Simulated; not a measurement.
The gradient vanishes at this geometry of GeCl4.

```xyz
5

Ge     0.0000     0.0000     0.0000
Cl     2.1732     0.0000     0.0000
Cl     0.0000     2.1732     0.0000
Cl    -2.1732     0.0000     0.0000
Cl     0.0000    -2.1732     0.0000
```
Charge 0, spin multiplicity 1.

Question: A frequency calculation with PBE0/def2-TZVP, restricted as run follows. What does it show?

Answer: First-order saddle, 115i cm⁻¹. Modes (cm⁻¹): 115i, 186, 214, 214, 237, 292 (the lowest ones). The lowest imaginary mode moves mainly Cl2, Cl3, Cl4, Cl5. Stepping along it and relaxing lowers the energy by 221.8 kJ/mol: the bonds are kept, in a shape that is tetrahedral (that point against this one: Cl–Ge 2.12 against 2.17 Å; sorted bond angles differing by up to 71°), and the point group is then Td (minimum).
